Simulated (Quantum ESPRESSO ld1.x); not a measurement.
Values are calculated unless marked as measured or tabulated.
The aim is the curium ion Cm2+ in [Rn] 5f8. This ld1.x (Quantum ESPRESSO 7.5) run was made with `OMP_NUM_THREADS=1 ld1.x < ld1.in > ld1.out`. Can the result be used? Name any fault.

```
 &input
    zed=96.0,
    iswitch=1,
    rel=0,
    dft='PBE',
    config='[Rn] 5f8',
    verbosity='high',
    tr2=1e-2,
    prefix='ld1',
    max_out_wfc=37,
    file_charge='ld1.rho',
 /
```

Output (excerpt):

```
     Program LD1 v.7.5 starts

     --------------------------- All-electron run ----------------------------

     atomic number is 96.00
     dft =PBE   lsd =0 sic =0 latt =0  beta=0.20 tr2=1.0E-02
     Exchange-correlation= PBE
                           (   1   4   3   4   0   0   0)
     mesh =2023 r(mesh) = 100.65027 a.u. xmin = -7.00 dx = 0.00800
     1 Ry =  13.60569312 eV

     n l     nl                  e(Ry)          e(Ha)          e(eV)
     1 0     1S 1( 2.00)   -8066.986146312   -4033.493073156-109756.9379342
     2 0     2S 1( 2.00)   -1411.854106723    -705.927053361 -19209.2537105
     2 1     2P 1( 6.00)   -1368.026362201    -684.013181101 -18612.9468683
     3 0     3S 1( 2.00)    -361.179558135    -180.589779068  -4914.0982303
     3 1     3P 1( 6.00)    -339.540062499    -169.770031250  -4619.6778933
     4 0     4S 1( 2.00)     -93.521984897     -46.760992449  -1272.4314268
     4 1     4P 1( 6.00)     -83.377270577     -41.688635289  -1134.4055569
     3 2     3D 1(10.00)    -299.113756013    -149.556878006  -4069.6499732
     5 0     5S 1( 2.00)     -20.902815810     -10.451407905   -284.3972973
     5 1     5P 1( 6.00)     -16.869742479      -8.434871240   -229.5245392
     4 2     4D 1(10.00)     -64.421458513     -32.210729257   -876.4985951
     6 0     6S 1( 2.00)      -3.578097452      -1.789048726    -48.6824959
     5 2     5D 1(10.00)      -9.766894690      -4.883447345   -132.8853719
     4 3     4F 1(14.00)     -38.031858764     -19.015929382   -517.4497992
     6 1     6P 1( 6.00)      -2.488791856      -1.244395928    -33.8617382
     5 3     5F 1( 8.00)      -1.637915640      -0.818957820    -22.2849776

     final scf error:  5.1E-03 reached in   9 iterations

     Etot =  -56788.405877 Ry,  -28394.202938 Ha, -772645.623306 eV

     Ekin =   56788.865598 Ry,   28394.432799 Ha,  772651.878133 eV
     Encl = -134667.663558 Ry,  -67333.831779 Ha,-1832246.903963 eV
     Eh   =   22023.731824 Ry,   11011.865912 Ha,  299648.136617 eV
     Exc  =    -933.339741 Ry,    -466.669870 Ha,  -12698.734093 eV
```

Answer. No (inaccurate). The line at issue: tr2=1e-2. The cycle stops early, after 9 iterations, and the energy is off by +2.494 hartree against the sound run. The sound input gives -28396.697 hartree.

Time and hardware: of two timed runs behind this (1 unconverged or failed), the shorter lasted 0.66 s of wall time and the longer 0.86 s, on one thread of Intel Xeon at 2.6 GHz. The hosts were shared with other jobs.
